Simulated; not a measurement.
Reaction (cleavage of the Si–Si bond): `F[SiH](F)[SiH2]Cl` + `N=C=O` → `O=C=N[SiH2]Cl` + `F[SiH2]F`

Computed with an electronic-structure code on PBE0-D4/def2-TZVP structures; ΔE is electronic, products minus reactants. CBS: MP2 limit from def2 TZ/QZ plus the TZ coupled-cluster correction, frozen cores. This one scheme is used for every species. Functionals use def2-TZVPP. Each species was taken in one conformer, which may not be the lowest.

| species | PBE-D4 energy (Eh) |
| --- | --- |
| `F[SiH](F)[SiH2]Cl` | -1240.30117 |
| `N=C=O` | -168.57839 |
| `O=C=N[SiH2]Cl` | -918.64981 |
| `F[SiH2]F` | -490.26278 |

(1) Work out ΔE.

(2) What do rigid-rotor, harmonic-oscillator terms from PBE0-D4/def2-TZVP frequencies (298.15 K, 1 bar) make of the CCSD(T)/CBS value? (An estimate is asked.)

Largest T1 diagnostic among the species: 0.018.

Answers

(1) ΔE = (-918.64981) + (-490.26278) − (-1240.30117) − (-168.57839) = -0.03303 Eh = -86.7 kJ/mol. CCSD(T)/CBS gives -113.6 kJ/mol.

(2) The calculation gave: ΔZPE = +1.5 kJ/mol, ΔH = -114.3 kJ/mol, ΔS = 2 J/(mol·K), ΔG = -114.8 kJ/mol. Modes under 50 cm⁻¹ make the entropy rough.

From PBE to PBE0 (25 % exact exchange), in def2-TZVPP and without D4, ΔE moves by −10.8 kJ/mol. At CCSD(T), def2-SVP lies −3.5 kJ/mol from the extrapolated value and def2-TZVPP −1.6 kJ/mol. In def2-TZVPP, CCSD(T) changes the Hartree–Fock value by +22.6 kJ/mol (the triples alone add +3.0 kJ/mol) and MP2 changes it by +11.1 kJ/mol.

Wall times of runs on species here (4 to 8 atoms): PBE-D4/def2-TZVPP single point (4 runs), 0.55 to 3.9 s each; PBE0-D4/def2-TZVP vibrational analysis (4 runs), 4.1 s to 3 min each. They ran on 2 to 4 threads of Arm Neoverse V1 or Arm Neoverse V2 (where recorded). Some hosts were shared, so the times are rough. The program was a development build.
